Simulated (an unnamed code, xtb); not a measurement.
# Relative energy of two isomers of C2H7BrOSi

Structure a is `C[Si@@H](O)CBr`, a singlet and structure b is `C[Si@@H](Br)CO`, a singlet. Both are isolated molecules in the gas phase, relaxed with PBE-D3(BJ)/def2-SVP, each in the lowest conformer that the search found.

a (Å):

```xyz
12

C    -0.5290    1.4678    1.5220
C     0.1247   -1.0673   -0.1515
Br   -0.6202   -2.2156   -1.5757
O    -1.9099    0.8711   -0.9203
Si   -1.2447    0.1238    0.4306
H    -1.3234    2.1745    1.8365
H     0.2478    2.0444    0.9807
H    -0.0748    1.0361    2.4370
H    -2.2580   -0.7039    1.1789
H    -2.0958    0.2317   -1.6350
H     0.4937   -1.7484    0.6398
H     0.9884   -0.5405   -0.6020
```

b (Å):

```csv
atom,x (Å),y (Å),z (Å)
C,-1.3934,1.5489,1.3782
C,0.0657,-1.1001,0.3757
Br,-0.2372,1.3227,-1.8083
O,0.3452,-1.8847,-0.7721
Si,-1.1703,0.2984,-0.0068
H,-0.4191,1.9826,1.6795
H,-2.0600,2.3753,1.0610
H,-1.8493,1.0576,2.2633
H,-2.4835,-0.2520,-0.4832
H,-0.3820,-1.7732,1.1407
H,0.9839,-0.6646,0.8483
H,0.6006,-1.2587,-1.4804
```

Energies in hartree; the thermal terms are from GFN2-xTB frequencies at re-optimised GFN2-xTB minima (ideal gas, soft modes damped towards free rotors, one conformer each, 298.15 K, 1 atm) and include the zero-point energy:

|  | a | b |
| --- | --- | --- |
| E, CCSD(T)/def2-SVP | −3016.432418 | −3016.421094 |
| E, MP2/def2-SVP | −3016.363391 | −3016.350787 |
| E, MP2/def2-TZVPP | −3017.163766 | −3017.142960 |
| zero-point energy | 0.086008 | 0.086987 |
| H(298 K) − E | 0.095223 | 0.096170 |
| G(298 K) − E | 0.052023 | 0.052951 |

Correct the CCSD(T) difference for the basis set by the MP2 change, then work out ΔE, ΔE₀, ΔH and ΔG for a → b in kcal/mol (1 Eh = 627.51 kcal/mol) and the equilibrium ratio [b]/[a].

1. Differences b − a: CCSD(T) +0.011324, MP2 in the small set +0.012604, MP2 in the large set +0.020806 Eh.
2. ΔE = +0.011324 + (+0.020806 − (+0.012604)) = +0.019526 Eh = +12.25 kcal/mol.
3. ΔE₀ = ΔE + ΔZPE = +0.019526 + (+0.000979) Eh = +12.87 kcal/mol.
4. ΔH = ΔE + (+0.000947) Eh = +12.85 kcal/mol.
5. ΔG = ΔE + (+0.000928) Eh = +12.84 kcal/mol, so ΔS = (ΔH − ΔG)/T = +0.2 J/(mol K).
6. kT = 0.9442 mEh, so K = [b]/[a] = exp(−ΔG/kT) = exp(−21.66) ≈ 3.9 × 10^−10.

Structure a is favoured at this temperature. An error of 1 kcal/mol in ΔG would change K by a factor of 5.4. The basis-set step is large, which makes the value less sure. HF/STO-3G gave ΔE the other sign. Mirror images and further conformers aren't counted.

As drawn, b has 1 Br–Si, 1 C–O in place of 1 O–Si, 1 C–Br.

Other levels gave ΔE = +8.3 (GFN2-xTB); −12.2 (HF/STO-3G, GFN2-xTB geometries); +6.0 (r2SCAN-D4/def2-SVP, GFN2-xTB geometries); +4.9 (PBE-D3(BJ)/def2-SVP); +6.8 (HF/def2-SVP); +7.9 (MP2/def2-SVP); +7.1 (CCSD(T)/def2-SVP) kcal/mol. The correlated steps freeze 17 core orbitals; the filled d shell of Br is correlated, in a basis made for valence electrons. Programs: unnamed code, xtb 6.7.1.

Wall-clock times with 12 atoms in the input: unnamed code (10 runs), 0.22 to 27 s each. They ran on 2 threads of Arm Neoverse V2. The hosts were shared, so the times are rough. The unnamed code was a development build.
